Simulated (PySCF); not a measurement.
# How methods differ on the ionisation energy of U⁸⁸⁺

U⁸⁸⁺ [He] 2s2 (1S) → U⁸⁹⁺ [He] 2s1 (2S), as a difference of total energies. Computed with PySCF 2.14 in an even-tempered Gaussian basis (18 s from 80 bohr⁻², ratio 2.2; 8 p from 120 bohr⁻², ratio 2.4; 5 d from 360 bohr⁻², ratio 2.4; 5 f from 550 bohr⁻², ratio 2.4; 4 g from 820 bohr⁻², ratio 2.4), with the spin-free X2C one-electron Hamiltonian (Gaussian nucleus). Correlated levels: nothing frozen; virtual orbitals above 40 to 60 times the deepest correlated orbital energy dropped. The calculations carry no spin-orbit coupling.

```csv
method,ionisation energy (eV)
UHF,32436.2
LDA,32419.6
PBE,32450.2
PBE0,32447.0
r2SCAN,32433.5
revPBE,32450.8
PW91,32452.0
MP2 (all electrons),32440.1
SCS-MP2 (all electrons),32440.8
```

How much does correlation contribute at MP2 (all electrons)?

32440.1 − (32436.2) = 3.9 eV, measured against UHF.

For this ion Breit and QED terms and the two-electron picture change, all absent here, outweigh the differences among the correlated methods.

For comparison: 32400 ± 300 eV (theoretical estimate listed by NIST; NIST Atomic Spectra Database, ionization energies).
